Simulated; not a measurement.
Relaxation of a periodic cell of 23 atoms, H$_{14}$CO$_{8}$ (contents 6 H2O + 1 HCOOH, density as packed 0.81 g/cm³ with natural masses), to a largest force component of 0.3 eV/Å in at most 15 steps.

The calculation used an electronic-structure code, DFT PBE, scalar-relativistic, plane waves, PAW. Settings: cutoff 420 eV, k mesh 1x1x1, fermi-dirac smearing 0.02 eV, no spin polarisation.

```xyz
23
Lattice="6.8106 0.0000 0.0000 0.0000 6.8106 0.0000 0.0000 0.0000 6.8106" Properties=species:S:1:pos:R:3
O 3.390 6.838 2.385
H 3.134 7.171 1.512
H 3.371 5.875 2.283
O 2.340 1.557 5.124
H 2.355 2.489 5.385
H 2.205 1.082 5.957
O 7.062 6.286 5.646
H 6.599 5.631 6.189
H 6.350 6.758 5.190
O 5.612 3.494 1.658
H 4.983 2.757 1.655
H 5.078 4.260 1.403
O 1.319 4.744 3.920
H 1.889 4.466 3.187
H 1.408 5.708 3.933
O 6.069 3.575 5.434
H 6.852 3.991 5.824
H 6.246 2.626 5.512
O 7.023 0.945 3.415
C 6.310 0.479 2.368
O 6.709 -0.330 1.557
H 7.895 0.500 3.369
H 5.318 0.944 2.366
```

Where does it end, and by what steps?

The run ended unconverged. Limits of this set-up: coarse k mesh. After 14 steps the energy has fallen by 3.455 eV; O10 moved furthest, 1.88 Å.

| step | energy less start (eV) | largest force component (eV/Å) | accepted |
| --- | --- | --- | --- |
| 0 | 0.0000 | 0.738 | yes |
| 1 | -0.5470 | 1.712 | yes |
| 2 | -0.8172 | 2.853 | yes |
| 3 | -1.3892 | 2.481 | yes |
| 4 | -1.7693 | 1.694 | yes |
| 5 | -2.1352 | 1.206 | yes |
| 6 | -2.3309 | 0.926 | yes |
| 7 | -2.4968 | 0.965 | yes |
| 8 | -2.6505 | 0.767 | yes |
| 9 | -2.8117 | 0.545 | yes |
| 10 | -2.9514 | 0.464 | yes |
| 11 | -3.0954 | 0.903 | yes |
| 12 | -3.1834 | 0.898 | yes |
| 13 | -3.3574 | 0.482 | yes |
| 14 | -3.4553 | 0.532 | yes |

```xyz
23
Lattice="6.8106 0.0000 0.0000 0.0000 6.8106 0.0000 0.0000 0.0000 6.8106" Properties=species:S:1:pos:R:3
O 3.088 7.108 1.902
H 3.189 7.655 1.086
H 3.422 6.191 1.666
O 3.086 1.844 6.177
H 2.528 2.619 5.875
H 2.607 1.072 5.781
O 8.165 6.535 5.439
H 7.596 6.544 6.255
H 7.639 6.934 4.714
O 4.099 4.595 1.480
H 3.519 3.815 1.446
H 4.813 4.355 0.828
O 1.301 3.793 4.945
H 1.284 3.671 3.980
H 1.399 4.777 5.076
O 5.714 3.163 6.515
H 6.402 3.361 5.845
H 5.024 2.619 6.085
O 7.496 0.595 2.730
C 6.520 0.189 1.930
O 6.677 -0.443 0.894
H 8.441 0.379 2.320
H 5.509 0.474 2.306
```

The run took 30 s on 1 thread of Arm Neoverse V1 (shared host), peak memory 0.36 GiB.
